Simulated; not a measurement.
Program: an electronic-structure code.

Input file:

```yaml
crystal:
  periodic: [false, false, false]
  atoms:
    - { symbol: C, position_ang: [1.935854, -2.263941, 2.019279] }
    - { symbol: C, position_ang: [1.596839, -1.287969, 1.284113] }
    - { symbol: Al, position_ang: [1.084308, 0.117442, 0.21951] }
    - { symbol: Si, position_ang: [-1.22859, 0.446133, -0.63268] }
    - { symbol: H, position_ang: [2.02912, 1.315023, -0.30421] }
    - { symbol: H, position_ang: [-1.867121, 1.736942, -0.171363] }
    - { symbol: H, position_ang: [-1.314667, 0.549376, -2.138896] }
    - { symbol: H, position_ang: [-2.235733, -0.613015, -0.275754] }
total_charge: -1
basis:
  gaussian: { orbitals: def2-SVP }
hamiltonian:
  xc: b3lyp
  dispersion: d4
neb:
  order_check: false
  images: 7
  f_tol: 0.03
  max_iterations: 8
  initial_path: idpp
  max_displacement: 0.5
  optimiser: fire
  final_atoms:
    - { symbol: C, position_ang: [2.36372223, -2.49352756, 1.08563644] }
    - { symbol: C, position_ang: [1.77876852, -1.38538797, 0.8919441] }
    - { symbol: Al, position_ang: [0.91168013, 0.20720402, 0.60061994] }
    - { symbol: Si, position_ang: [-1.20406845, 0.43576037, -0.68945041] }
    - { symbol: H, position_ang: [1.37634478, 1.65705786, 1.12923941] }
    - { symbol: H, position_ang: [-1.1295064, 1.45070681, -1.80754336] }
    - { symbol: H, position_ang: [-1.73266667, -0.80782317, -1.3515431] }
    - { symbol: H, position_ang: [-2.36426414, 0.93600065, 0.141096] }
  spring: -5.0
```

Run as:

```bash
$ dft run input.yaml --threads 1 --pin off --max-ram 2048MiB --backend cpu --events-out ev --progress --plain --runs-dir out
```

**Question.** What does the program answer?

**Answer.** The input was rejected before any iteration.

```
Error: invalid value for `neb.spring`: must be finite and > 0; got -5 eV/Å²
```

Run time: the B3LYP-D4/def2-SVP path search behind this (8 atoms in its input) lasted 0.02 s of wall time on one thread of Arm Neoverse V2. The host was shared, and the program was a development build.
